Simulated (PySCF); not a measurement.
Orbital gap (eV) of eight compounds of closed-shell metals: PBE beside B3LYP, computed with PySCF for isolated molecules in the bases named; differences from unrounded values. The eight are the first of their class met in an unordered collection, after screening for sound electronic states; none was chosen by its value. Each molecule has one DFT geometry for both levels.

| molecule | basis | B3LYP | PBE | difference |
|---|---|---|---|---|
| Al(AsH2)2(H) (AlAs₂H₅), SMILES [AsH2][AlH][AsH2] | def2-TZVPD | 4.84 | 3.53 | -1.31 |
| Ga(F)(Me)(OH) (CH4FGaO), SMILES [CH3][Ga]([OH])[F] | def2-TZVP | 8.01 | 6.05 | -1.95 |
| CH₆BeOSSi, SMILES C[S][Be][O][SiH3] | def2-TZVP | 6.00 | ___ | ___ |
| Ga(H)(Cl)(OMe) (CH4ClGaO), SMILES C[O][GaH][Cl] | def2-TZVP | 6.51 | ___ | ___ |
| Ga(Br)2(NH2) (Br₂GaH₂N), SMILES [NH2][Ga]([Br])[Br] | def2-TZVP | 6.10 | 4.38 | -1.72 |
| CH5AlClNO, SMILES C[O][Al]([NH2])[Cl] | def2-TZVP | 6.76 | 5.01 | -1.75 |
| Ga(H)(F)2(AsH3) (AsF2GaH4), SMILES [AsH3].[F][GaH][F] (of its parts, which are bonded in the computed structure), neutral, multiplicity 1 | def2-TZVP | 7.83 | 6.05 | -1.77 |
| Al(OH)3(PH3) (AlH6O3P), SMILES P.[OH][Al]([OH])[OH] (of its parts, which are bonded in the computed structure), neutral, multiplicity 1 | def2-TZVP | 7.51 | ___ | ___ |

Problem. Complete the blanks. (An estimate is asked for; the answer gives what the named calculation found.)

Solution. 
- Ga(H)(Cl)(OMe) (CH4ClGaO), SMILES C[O][GaH][Cl], PBE: 4.77
- Ga(H)(Cl)(OMe) (CH4ClGaO), SMILES C[O][GaH][Cl], difference: -1.74
- Al(OH)3(PH3) (AlH6O3P), SMILES P.[OH][Al]([OH])[OH] (of its parts, which are bonded in the computed structure), neutral, multiplicity 1, PBE: 5.51
- Al(OH)3(PH3) (AlH6O3P), SMILES P.[OH][Al]([OH])[OH] (of its parts, which are bonded in the computed structure), neutral, multiplicity 1, difference: -2.00
- CH₆BeOSSi, SMILES C[S][Be][O][SiH3], PBE: 4.53
- CH₆BeOSSi, SMILES C[S][Be][O][SiH3], difference: -1.48

PBE lies below B3LYP in 8 and above it in 0 of the eight; the mean signed difference is -1.71 and the largest -2.00 eV.
